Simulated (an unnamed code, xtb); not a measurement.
One start, two levels: F3OSi (intended: SMILES [O][Si](F)(F)F), every atom displaced at random, sigma 0.40 A.

```xyz
5

O     -0.2552     1.9586    -0.6900
Si    -0.5906     0.5879    -0.4922
F     -0.9180    -0.6538     0.4372
F      1.0489     0.0849     1.7003
F      0.7148    -1.9776    -0.9554
```
Charge 0, spin multiplicity 2.

With GFN2-xTB as run in xtb the first stationary point (minimum) lies 484.5 kJ/mol below the start; the intended bonds are there; point group C3v.

What does PBE0/def2-TZVP, unrestricted as run in the unnamed code give from the same start?

The same connectivity: the first stationary point (minimum) lies 988.7 kJ/mol below the start; the intended bonds are there; point group Cs.
Bond lengths (Å): O1–Si2 1.650, Si2–F3 1.565, Si2–F4 1.564, Si2–F5 1.565; angles (°): O1–Si2–F3 111.6, O1–Si2–F4 105.6, O1–Si2–F5 111.6, F3–Si2–F4 110.4, F3–Si2–F5 107.4, F4–Si2–F5 110.4. GFN2-xTB: This xTB method has no spin polarisation; the multiplicity only sets the occupations.
PBE0: <S²> = 0.75. Bonds are judged by distance (1.2 times the sum of covalent radii, 1.32 for bridging hydrogen, 1.5 where pieces are held stiffly; atoms across a flat four-ring of two O, N, S or halogen bridges, and doubly bridged s-block atoms, are not joined).
